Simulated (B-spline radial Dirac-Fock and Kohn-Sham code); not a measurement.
## Form factor and incoherent scattering function of Sb⁺

System: antimony as Sb⁺, [Kr] 4d10 5s2 5p2, inside a Watson sphere of charge -1 and radius 3 Å (a model of the Madelung potential; inside it an electron's potential energy is raised by 4.8 eV).

Calculated with a radial B-spline solver, using Dirac-Fock orbitals of the configuration average with a finite nucleus. f₀ is the Fourier transform of the spherical electron density, S the Waller-Hartree incoherent function, and s = sin θ/λ.

```csv
s (Å⁻¹),f₀,S
0,50.000,0.000
0.05,49.138,1.018
0.07,48.370,1.861
0.08,47.917,2.332
0.11,46.354,3.834
0.13,45.202,4.839
0.17,42.802,6.736
0.21,40.429,8.447
0.26,37.614,10.373
0.33,33.997,12.814
0.42,29.886,15.665
0.53,25.748,18.827
0.66,22.126,22.230
0.84,18.804,26.241
1.05,16.110,29.720
1.32,13.145,32.903
1.67,9.840,36.014
2.1,7.156,38.927
2.64,5.535,41.575
3.32,4.519,43.874
4.18,3.465,45.784
5.27,2.387,47.209
6.63,1.628,48.142
```

f₀ starts at the number of electrons, 50, and has fallen to half at s ≈ 0.56 Å⁻¹. The sum of ⟨r²⟩ over the electrons is 48.64 bohr².
